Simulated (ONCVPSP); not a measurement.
Ga (Z = 31): excitation energies, all-electron against ONCV

* Element: gallium (Ga)
* Generator: ONCVPSP 4.0.1
* Type: optimised norm-conserving Vanderbilt (ONCV)
* Functional: PBE
* Relativity: scalar-relativistic
* Frozen core: [Ar] 3d10
* Valence charge: 3
* Reference configuration: 4s2 4p1
* Partial waves: 4s: rc 1.80 bohr, ncon 4, nbas 9, qcut 4.2 1/bohr, 2 projectors, debl 3.4 Ha; 4p: rc 2.00 bohr, ncon 3, nbas 8, qcut 4.4 1/bohr, 1 projector; d scattering state at 0.09 Ha: rc 2.00 bohr, ncon 3, nbas 7, qcut 4.4 1/bohr, 2 projectors, debl 2.8 Ha
* Local potential: polynomial inside 1.40 bohr (lpopt 1, dvloc0 0 Ha)
* Core correction: Teter function, fcfact 3.25, rcfact 1.35

Energies are relative to the spin-unpolarised reference configuration 4s2 4p1; without spin polarisation the order of configurations can differ from experiment.

```tsv
valence configuration	charge	ΔE all-electron (eV)	error AE − PS (meV)
4s2 4p0	+1	5.688	-2.3
4s1 4p0	+2	26.817	-109
4s2 4p0.5	+0.5	2.030	+0.3
4s1 4p1	+1	13.061	-33
```

Run time: the ONCVPSP run behind this took 4.5 s of wall time on one thread (processor not recorded).
